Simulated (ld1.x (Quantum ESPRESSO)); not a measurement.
**Al (Z = 13): ultrasoft pseudisation with PBE, scalar-relativistic reference atom.**

The input file (ld1.x (Quantum ESPRESSO) 7.5):

```
&input
   title='Al', zed=13., rel=1, dft='PBE', iswitch=3,
   config='[Ne] 3s2 3p1 3d-2',
   nld=3, rlderiv=2.60, eminld=-3.0, emaxld=5.0, deld=0.02
 /
 &inputp
   pseudotype=3, tm=.true., lloc=-1, rcloc=1.90,
   nlcc=.true., new_core_ps=.true., rcore=1.80,
   which_augfun='PSQ', rmatch_augfun_nc=.true.,
   file_pseudopw='Al.UPF', file_wfcaegen='ae.wfc', file_wfcncgen='nc.wfc', file_beta='beta', file_chi='chi', file_wfcusgen='us.wfc'
 /
6
3S  1  0   2.00   0.00  2.25  2.40  0.0
3S  1  0   0.00   1.75  2.25  2.40  0.0
3P  2  1   1.00   0.00  1.45  2.00  0.0
3P  2  1   0.00   0.15  1.45  2.00  0.0
3D  3  2  -2.00  -0.05  2.05  2.25  0.0
3D  3  2  -2.00   2.70  2.05  2.25  0.0
 &test
   configts(1)='3s2 3p1'
 /
```

Command:

```bash
ld1.x < Al.in > Al.out
```

Output (shortened: banner, matrices, multipoles, cross overlaps and the repeated all-electron block are left out):

```
Program LD1 v.7.5
     --------------------------- All-electron run ----------------------------

     Al
     scalar relativistic calculation

     atomic number is 13.00
     dft =PBE   lsd =0 sic =0 latt =0  beta=0.20 tr2=1.0E-14
     Exchange-correlation= PBE
                           (   1   4   3   4   0   0   0)
     mesh =1135 r(mesh) = 100.48924 a.u. xmin = -7.00 dx = 0.01250
     1 Ry =  13.60569312 eV, c = 137.03599908

     n l     nl                  e(Ry)          e(Ha)          e(eV)
     1 0     1S 1( 2.00)      -111.0670       -55.5335     -1511.1441
     2 0     2S 1( 2.00)        -7.9500        -3.9750      -108.1651
     2 1     2P 1( 6.00)        -5.1187        -2.5593       -69.6432
     3 0     3S 1( 2.00)        -0.5698        -0.2849        -7.7529
     3 1     3P 1( 1.00)        -0.1993        -0.0997        -2.7121

     final scf error:  7.9E-15 reached in  23 iterations

     Etot =    -485.370441 Ry,    -242.685221 Ha,   -6603.801277 eV

     Ekin =     486.252059 Ry,     243.126029 Ha,    6615.796290 eV
     Encl =   -1160.737048 Ry,    -580.368524 Ha,  -15792.632076 eV
     Eh   =     225.977757 Ry,     112.988878 Ha,    3074.584008 eV
     Exc  =     -36.863208 Ry,     -18.431604 Ha,    -501.549499 eV

     normalization and overlap integrals

     s(1S/1S) =  1.000000  <r> =   0.1202  <r2> =    0.0195  r(max) =   0.0779
     s(2S/2S) =  1.000000  <r> =   0.6261  <r2> =    0.4701  r(max) =   0.4954
     s(2P/2P) =  1.000000  <r> =   0.6034  <r2> =    0.4632  r(max) =   0.4264
     s(3S/3S) =  1.000000  <r> =   2.5429  <r2> =    7.5539  r(max) =   2.0856
     s(3P/3P) =  1.000000  <r> =   3.4481  <r2> =   14.3562  r(max) =   2.6447

     ------------------------ End of All-electron run ------------------------

     --------------------- Generating US pseudopotential ---------------------

      Generating local potential from pseudized AE potential:
      Matching radius rcloc =   1.9000

      Local pseudo, rcloc= 1.887 Estimated cut-off energy=     6.60 Ry

      Computing core charge for nlcc:

       r > 1.82 : true rho core
      Core charge pseudized with two Bessel functions
      Integrated core pseudo-charge :   1.08
      Wfc-us  3S rcutus= 2.423  Estimated cut-off energy=     7.89 Ry
      Wfc-us  3S rcutus= 2.423  Estimated cut-off energy=    15.54 Ry
      Wfc-us  3P rcutus= 1.984  Estimated cut-off energy=    18.21 Ry
      Wfc-us  3P rcutus= 1.984  Estimated cut-off energy=    18.67 Ry
      Wfc-us  3D rcutus= 2.248  Estimated cut-off energy=    20.57 Ry
      Wfc-us  3D rcutus= 2.248  Estimated cut-off energy=    28.60 Ry

     Q pseudized with Bessel functions
     Expected ecutrho=     204.1798 due to l1=  1   l2=  2

     ------------------- End of pseudopotential generation -------------------

     Computing logarithmic derivative in   2.59561
     Computing logarithmic derivative in   2.59561
     Computing the partial wave expansion
     R is outside the sphere for l=    0 j= 0.00
     R is outside the sphere for l=    0 j= 0.00
     R is outside the sphere for l=    1 j= 0.00
     R is outside the sphere for l=    1 j= 0.00
     R is outside the sphere for l=    2 j= 0.00
     R is outside the sphere for l=    2 j= 0.00

     ---------------------- Testing the pseudopotential ----------------------

     Al
     scalar relativistic calculation

     atomic number is 13.00   valence charge is  3.00
     dft =PBE   lsd =0 sic =0 latt =0  beta=0.20 tr2=1.0E-14
     mesh =1135 r(mesh) = 100.48924 xmin = -7.00 dx = 0.01250

     n l     nl             e AE (Ry)        e PS (Ry)    De AE-PS (Ry)
     1 0     3S   1( 2.00)       -0.56982       -0.56983        0.00000
     2 1     3P   1( 1.00)       -0.19934       -0.19934       -0.00000

     eps = 1.2E-16  iter =  3

     Etot =    -485.370441 Ry,    -242.685221 Ha,   -6603.801277 eV
     Etotps =    -4.768048 Ry,      -2.384024 Ha,     -64.872595 eV

     Ekin =       1.318528 Ry,       0.659264 Ha,      17.939488 eV
     Encl =      -7.446520 Ry,      -3.723260 Ha,    -101.315071 eV
     Ehrt =       2.885268 Ry,       1.442634 Ha,      39.256067 eV
     Ecxc =      -2.179130 Ry,      -1.089565 Ha,     -29.648569 eV
     (Ecc =      -0.852864 Ry,      -0.426432 Ha,     -11.603805 eV)
     Epseu=       0.653807 Ry,       0.326903 Ha,       8.895492 eV

     ---------------------- End of pseudopotential test ----------------------
```

Generation and configuration tests took about 0.83 s on one core of a shared server CPU.

Transferability test of the new file with ld1.x, input:

```
&input
   title='Al', zed=13., rel=1, dft='PBE', iswitch=2,
   config='[Ne] 3s2 3p1 3d-2'
 /
 &test
   file_pseudo='Al.UPF', nconf=8,
   configts(1)='3s2 3p1',
   configts(2)='3s2 3p0',
   configts(3)='3s1 3p0',
   configts(4)='3s2 3p0.5',
   configts(5)='3s1 3p1',
   configts(6)='3s2 3p1.3',
   configts(7)='3s1 3p2',
   configts(8)='3s0 3p3'
 /
```

```bash
ld1.x < Al.test.in > Al.test.out
```

Pseudopotential blocks of its output, shortened (energy terms left out):

```
     ---------------------- Testing the pseudopotential ----------------------

     n l     nl             e AE (Ry)        e PS (Ry)    De AE-PS (Ry)
     1 0     3S   1( 2.00)       -0.56982       -0.56983        0.00000
     2 1     3P   1( 1.00)       -0.19934       -0.19934       -0.00000

     eps = 1.2E-16  iter =  3

     Etot =    -485.370441 Ry,    -242.685221 Ha,   -6603.801276 eV
     Etotps =    -4.768048 Ry,      -2.384024 Ha,     -64.872595 eV

     ---------------------- End of pseudopotential test ----------------------

          ---------------------- Testing the pseudopotential ----------------------

     n l     nl             e AE (Ry)        e PS (Ry)    De AE-PS (Ry)
     1 0     3S   1( 2.00)       -1.08854       -1.08867        0.00013
     2 1     3P   1( 0.00)       -0.66543       -0.66510       -0.00033

     eps = 4.8E-15  iter =  7

     Etot =    -484.946999 Ry,    -242.473499 Ha,   -6598.040044 eV
     Etotps =    -4.344705 Ry,      -2.172353 Ha,     -59.112727 eV
     dEtot_ae =       0.423443 Ry
     dEtot_ps =       0.423342 Ry,   Delta E=       0.000100 Ry

     ---------------------- End of pseudopotential test ----------------------
```

The test run then stopped with an error in chargeps: “negative rho”.
